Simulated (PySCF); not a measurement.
PySCF was given this input:
```python
from pyscf import gto, scf, dft

mol = gto.M(
    atom='''
C    -0.029625   -0.687830    0.873846
C     0.001557    0.644591    0.812653
C     0.036129   -0.863966   -0.634527
C     0.018125    0.716798   -0.574322
H     0.000200    1.392341    1.653595
H    -0.877027   -1.326780   -1.098650
H     0.857881   -1.321157   -1.052640
H     0.909346    1.169297   -1.029411
H    -0.859662    1.116752   -1.079394
''',
    basis='6-31g',
    charge=0,
    spin=1,
    verbose=4,
)

mf = dft.UKS(mol)
mf.xc = 'pbe'
mf.kernel()
g = mf.nuc_grad_method()
grad = g.kernel()
```

### Question
What does this run give for the HOMO energy, Mulliken (on the basis functions themselves) charges in atom order, dipole moment, number of basis functions?

### Answer

The HOMO energy is -5.17 eV. The Mulliken (on the basis functions themselves) charges in atom order is C1 0.06, C2 -0.17, C3 -0.39, C4 -0.34, H5 0.15, H6 0.16, H7 0.18, H8 0.17, H9 0.17 and the dipole moment is 1.42 D. The number of basis functions comes out as 46.

These values belong to the state on which the SCF converged, which isn't shown to be the lowest.
